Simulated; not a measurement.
Abridged output of a molecular run:

```
Functional definition: HF
1212 factors; integrals over basis functions are off by at most 1.4e-3 eV
mean field evaluation 1: about -12393.4256 eV, gradient 3.2e1 eV
mean field evaluation 2: about -12393.5810 eV, gradient 3.2e1 eV
mean field evaluation 4: about -12396.4679 eV, gradient 3.5e0 eV
mean field evaluation 8: about -12396.5236 eV, gradient 3.0e-1 eV
mean field -12396.52432243 eV, -455.5638661834 hartree, gradient 2.3e-6 eV, S^2 0.000000; 0 other end points of the search recorded, 0 dependent functions left out
8 core orbitals not correlated: weight in the atoms' cores, before any rotation towards them, 1.000 or more for the frozen orbitals, at most 0.000 for the correlated occupied ones
reference -12396.52432243 eV, -455.5638661834 hartree; 20, 20 occupied and 84, 84 virtual orbitals, 1212 factors
second order -19.41213111 eV of doubles, -0.00000000 eV of singles
cycle   1  -20.09902649 eV  change   -6.9e-1 eV  update   1.1e-1
cycle   2  -20.65323973 eV  change   -5.5e-1 eV  update   3.6e-2
cycle   3  -20.79647179 eV  change   -1.4e-1 eV  update   1.9e-2
cycle   4  -20.79829592 eV  change   -1.8e-3 eV  update   5.3e-3
cycle   5  -20.79756175 eV  change    7.3e-4 eV  update   2.2e-3
cycle   6  -20.79766675 eV  change   -1.1e-4 eV  update   6.0e-4
cycle   7  -20.79747377 eV  change    1.9e-4 eV  update   2.4e-4
cycle   8  -20.79739969 eV  change    7.4e-5 eV  update   7.2e-5
cycle   9  -20.79739862 eV  change    1.1e-6 eV  update   2.9e-5
perturbative correction -0.64969126 eV, -0.0238757135 hartree
Total energy: -12417.97141232 eV, -456.3520321992 hartree
```

Its atoms:

```xyz
11

C     1.796    1.355   -0.672
C     0.723    0.894   -0.050
F    -0.324    1.717    0.156
Sb    0.488   -1.122    0.663
C    -1.546   -1.305   -0.028
H     1.856    2.383   -1.013
H     2.638    0.700   -0.846
H     0.019   -0.595    2.223
H    -1.540   -1.502   -1.099
H    -2.091   -0.385    0.178
H    -2.020   -2.140    0.488
```

(1) Which basis set was used?
A. cc-pV(T+d)Z
B. def2-SVP
C. cc-pV(Q+d)Z
D. def2-TZVPPD

(2) Write the keys of the input that set method, charge and spin (a neutral closed shell needs none for the last two).

Answers

(1) B. It gives 112 functions.

(2) 
```yaml
correlation: {method: ccsd_t}
```

Wall times of runs on this molecule (11 atoms): CCSD(T)/def2-SVP single point, 9.5 s; CCSD(T)/def2-TZVPP single point, 4.9 min. They ran on 4 threads (processor not recorded). The program was a development build.
